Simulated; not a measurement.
Computed with an electronic-structure code on PBE0-D4/def2-TZVP structures; ΔE is electronic, products minus reactants. CBS: MP2 limit from def2 TZ/QZ plus the TZ coupled-cluster correction, frozen cores. This one scheme is used for every species. DFT in def2-TZVPP. For Mg outer-core shells are correlated without core-valence functions, which leaves a few kJ/mol of doubt a bond. One conformer a species, not always the lowest.

Reaction (ligand exchange at a Mg–O bond): `[Cl][Mg-]1[O]C=CC=[O+]1` + CH₃OH → `C[O][Mg][Cl]` + `O=C/C=C\O`

| level | ΔE (kJ/mol) |
| --- | --- |
| PBE0 | 145.1 |
| MP2/def2-TZVPP | 143.3 |

Task: What does CCSD(T)/CBS give? (An estimate is asked.)

Result: the program gave: +150.3 kJ/mol. The listed levels differ from it by -5.2, -7.0 kJ/mol.

Largest T1 diagnostic among the species: 0.018.

From r2SCAN to r2SCAN0 (25 % exact exchange), in def2-TZVPP and without D4, ΔE moves by +6.3 kJ/mol. At CCSD(T), def2-SVP lies −3.8 kJ/mol from the extrapolated value and def2-TZVPP −2.3 kJ/mol.

CCSD(T)/CBS has its own doubt, a few kJ/mol and more with outer-core shells, so smaller differences from it don't rank the levels.

Wall times of runs on species here (6 to 10 atoms): PBE0-D4/def2-TZVPP single point (4 runs), 0.8 to 6 s each; PBE0-D4/def2-TZVP vibrational analysis (4 runs), 26 s to 4.7 min each. They ran on 2 to 4 threads of Arm Neoverse V1 or Intel Xeon 6975P-C (where recorded). Some hosts were shared, so the times are rough. The program was a development build.
